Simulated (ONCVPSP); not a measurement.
**How hard is this Pm ONCV potential?**

ONCVPSP 4.0.1 input, shortened (lines: element, Z, core and valence counts, functional; n l f; lmax; l rc ep ncon nbas qcut; lloc lpopt rc5 dvloc0; l nproj debl; icmod fcfact rcfact), PBE, fully relativistic:

```
  Pm 61.00    9    4        4      upf
    1    0    2.00
    2    0    2.00
    2    1    6.00
    3    0    2.00
    3    1    6.00
    3    2   10.00
    4    0    2.00
    4    1    6.00
    4    2   10.00
    4    3    5.00
    5    0    2.00
    5    1    6.00
    6    0    2.00
    3
    0    2.15    0.00    5   10    6.30
    1    2.25    0.00    5    8    7.40
    2    2.10    0.10    4    8    5.40
    3    1.45    0.00    3    8   11.10
    4    5    1.35    0.00
    0    2    2.80
    1    2    4.00
    2    3    1.10
    3    2    2.70
    3    4.00    1.75
```

Open shells are filled in proportion to 2j + 1.

In the d channel the program set the typed energies aside and used 0.050, 1.150, 2.250 Ha (j = l + 1/2; the other j can differ).

Task: For each optimised wave give the share of its norm inside rc, the residual kinetic energy above qcut (Ha) and the cutoffs (Ha) for errors of 10, 1, 0.1 and 0.01 mHa per electron.

Result:

```json
{"wave": "5s", "norm inside rc": "0.919", "residual KE": "2.5e-06", "10 mHa": "10.8", "1 mHa": "14.0", "0.1 mHa": "16.4", "0.01 mHa": "18.9"}
{"wave": "6s", "norm inside rc": "0.045", "residual KE": "6.3e-07", "10 mHa": "7.8", "1 mHa": "12.0", "0.1 mHa": "15.1", "0.01 mHa": "17.4"}
{"wave": "5p j=3/2", "norm inside rc": "0.825", "residual KE": "2.0e-07", "10 mHa": "12.2", "1 mHa": "17.0", "0.1 mHa": "20.6", "0.01 mHa": "23.4"}
{"wave": "p projector 2 j=3/2", "norm inside rc": "0.145", "residual KE": "5.7e-07", "10 mHa": "13.9", "1 mHa": "18.7", "0.1 mHa": "22.1", "0.01 mHa": "24.8"}
{"wave": "5p j=1/2", "norm inside rc": "0.866", "residual KE": "2.2e-07", "10 mHa": "12.0", "1 mHa": "17.0", "0.1 mHa": "20.7", "0.01 mHa": "23.4"}
{"wave": "p projector 2 j=1/2", "norm inside rc": "0.153", "residual KE": "7.8e-07", "10 mHa": "13.7", "1 mHa": "18.8", "0.1 mHa": "22.2", "0.01 mHa": "25.0"}
{"wave": "d projector 1 j=5/2", "norm inside rc": "0.046", "residual KE": "6.5e-07", "10 mHa": "3.2", "1 mHa": "5.3", "0.1 mHa": "7.1", "0.01 mHa": "8.8"}
{"wave": "d projector 2 j=5/2", "norm inside rc": "0.119", "residual KE": "6.0e-06", "10 mHa": "5.6", "1 mHa": "7.5", "0.1 mHa": "9.1", "0.01 mHa": "12.5"}
{"wave": "d projector 3 j=5/2", "norm inside rc": "0.083", "residual KE": "1.5e-04", "10 mHa": "6.5", "1 mHa": "8.7", "0.1 mHa": "21.6", "0.01 mHa": "77.8"}
{"wave": "d projector 1 j=3/2", "norm inside rc": "0.257", "residual KE": "2.6e-06", "10 mHa": "4.8", "1 mHa": "6.8", "0.1 mHa": "8.5", "0.01 mHa": "10.1"}
{"wave": "d projector 2 j=3/2", "norm inside rc": "0.118", "residual KE": "4.7e-06", "10 mHa": "5.8", "1 mHa": "7.8", "0.1 mHa": "9.3", "0.01 mHa": "11.8"}
{"wave": "d projector 3 j=3/2", "norm inside rc": "0.083", "residual KE": "1.2e-04", "10 mHa": "6.7", "1 mHa": "8.9", "0.1 mHa": "19.3", "0.01 mHa": "76.2"}
{"wave": "4f j=7/2", "norm inside rc": "0.795", "residual KE": "9.1e-05", "10 mHa": "46.7", "1 mHa": "53.3", "0.1 mHa": "60.7", "0.01 mHa": "not reached"}
{"wave": "f projector 2 j=7/2", "norm inside rc": "0.100", "residual KE": "1.2e-04", "10 mHa": "48.0", "1 mHa": "55.5", "0.1 mHa": "64.1", "0.01 mHa": "174.2"}
{"wave": "4f j=5/2", "norm inside rc": "0.805", "residual KE": "6.9e-05", "10 mHa": "46.8", "1 mHa": "53.4", "0.1 mHa": "59.7", "0.01 mHa": "not reached"}
{"wave": "f projector 2 j=5/2", "norm inside rc": "0.101", "residual KE": "1.3e-04", "10 mHa": "48.1", "1 mHa": "55.5", "0.1 mHa": "64.3", "0.01 mHa": "174.9"}
```

The occupied waves need 53 Ha and 61 Ha for 1 and 0.1 mHa. Note: no bound ghost flagged; GHOST(+) flagged for s at 24.9 eV, p1/2 at 229.7 eV. Tests left out (the all-electron energies of this program are off by 10 to 40 meV for near-neutral 4f atoms).

Run time: the ONCVPSP run behind this took 11 s of wall time on one thread (processor not recorded).
